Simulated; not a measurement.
trans-V(NHMe2)2Cl4 (C4H14Cl4N2V). Charge 0, multiplicity 2. Geometry r2SCAN-D4/def2-SVP; atoms count from 1.

```xyz
25

C     0.143   -2.371    2.027
C     2.194   -1.050    1.957
C    -2.204    1.059   -1.940
C    -0.140    2.357   -2.044
Cl    1.854   -0.035   -1.324
Cl   -1.841    0.035    1.332
Cl    0.845    1.743    1.200
Cl   -0.839   -1.733   -1.208
N     1.011   -1.507    1.208
N    -1.008    1.509   -1.208
V     0.003    0.002    0.000
H     1.341   -2.062    0.412
H    -0.692   -2.733    1.413
H    -0.265   -1.785    2.861
H     0.718   -3.226    2.424
H     2.749   -1.915    2.362
H     2.842   -0.467    1.291
H     1.870   -0.404    2.783
H    -1.322    2.074   -0.413
H    -2.849    0.484   -1.263
H    -1.897    0.407   -2.768
H    -2.757    1.927   -2.341
H    -0.712    3.213   -2.444
H     0.703    2.718   -1.441
H     0.255    1.760   -2.876
```

Single mean-field runs in def2-TZVP are fitted with def2-universal-jkfit.

**Question.** Estimate the Mulliken populations from the PBE0/def2-TZVP orbitals of the program.

**Answer.** 
| atom | charge (e) | spin (α − β) | d electrons |
| --- | --- | --- | --- |
| C1 | -0.28 | 0.00 | – |
| C2 | -0.28 | 0.00 | – |
| C3 | -0.28 | 0.00 | – |
| C4 | -0.28 | 0.00 | – |
| Cl5 | -0.31 | -0.02 | – |
| Cl6 | -0.31 | -0.02 | – |
| Cl7 | -0.31 | -0.02 | – |
| Cl8 | -0.31 | -0.02 | – |
| N9 | -0.20 | -0.03 | – |
| N10 | -0.20 | -0.03 | – |
| V11 | 0.34 | 1.16 | 3.35 |
| H12 | 0.27 | 0.00 | – |
| H13 | 0.18 | 0.00 | – |
| H14 | 0.16 | 0.00 | – |
| H15 | 0.13 | 0.00 | – |
| H16 | 0.13 | 0.00 | – |
| H17 | 0.18 | 0.00 | – |
| H18 | 0.16 | 0.00 | – |
| H19 | 0.27 | 0.00 | – |
| H20 | 0.18 | 0.00 | – |
| H21 | 0.16 | 0.00 | – |
| H22 | 0.13 | 0.00 | – |
| H23 | 0.13 | 0.00 | – |
| H24 | 0.18 | 0.00 | – |
| H25 | 0.16 | 0.00 | – |
Mulliken values depend strongly on the basis.

**Question.** Where does the spin sit?

**Answer.** Summed by element: C 0.01, Cl -0.10, N -0.06, V 1.16, H 0.00, of 1 unpaired in all. Largest on single atoms: V11 1.16, N9 -0.03, N10 -0.03.

**Question.** And the Mayer bond orders between heavy atoms (over 0.3)?

**Answer.** Cl5–V11 1.06 (2.28 Å); Cl6–V11 1.06 (2.27 Å); Cl7–V11 1.06 (2.28 Å); Cl8–V11 1.06 (2.27 Å); N9–V11 0.54 (2.18 Å); N10–V11 0.54 (2.18 Å); C1–N9 0.94 (1.47 Å); C2–N9 0.94 (1.47 Å); C3–N10 0.94 (1.47 Å); C4–N10 0.94 (1.47 Å).
